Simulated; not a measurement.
Consider the formal hydrolysis of a C–N bond: `NC[SiH2]F` + H₂O → `OC[SiH2]F` + NH₃.

Isolated molecules relaxed with PBE0-D4/def2-TZVP; ΔE leaves out vibrations. CBS: MP2 limit from def2 TZ/QZ plus the TZ coupled-cluster correction, frozen cores. This one scheme is used for every species. DFT in def2-TZVPP. HSE06 is defined as in plane-wave codes. One conformer a species, not always the lowest.

(1) Is it downhill or uphill in electronic energy at CCSD(T)/CBS, and by how much? (An estimate is asked.)

(2) What do these levels give: BLYP-D4, HSE06, BHLYP, CAM-B3LYP, CCSD/def2-TZVPP, MP2/CBS(def2)? (Best estimate.)

Largest T1 diagnostic among the species: 0.011.

Answers

(1) The program gave: Uphill: ΔE = +24.0 kJ/mol.

(2) Computed: BLYP-D4 14.1, HSE06 19.3, BHLYP 17.5, CAM-B3LYP 16.3, CCSD/def2-TZVPP 21.7, MP2/CBS(def2) 28.2 kJ/mol.

From BLYP to BHLYP (50 % exact exchange), in def2-TZVPP and without D4, ΔE moves by +6.4 kJ/mol. At CCSD(T), def2-SVP lies −3.1 kJ/mol from the extrapolated value and def2-TZVPP −2.5 kJ/mol. Leaving LDA and LC-ωPBE aside and taking each functional with its dispersion term where it has one, the values, not all of them listed here, spread over 9.4 kJ/mol, from BLYP-D4 to PBE-QIDH. LDA lies +4.2 kJ/mol from PBE without D4.

Wall times of runs on species here (3 to 10 atoms): BLYP-D4/def2-TZVPP single point (4 runs), 0.2 to 2.6 s each; PBE0-D4/def2-TZVP vibrational analysis (4 runs), 0.8 s to 2.5 min each. They ran on 2 threads of AMD EPYC 7R13 or Arm Neoverse V1 (where recorded). Some hosts were shared, so the times are rough. The program was a development build.
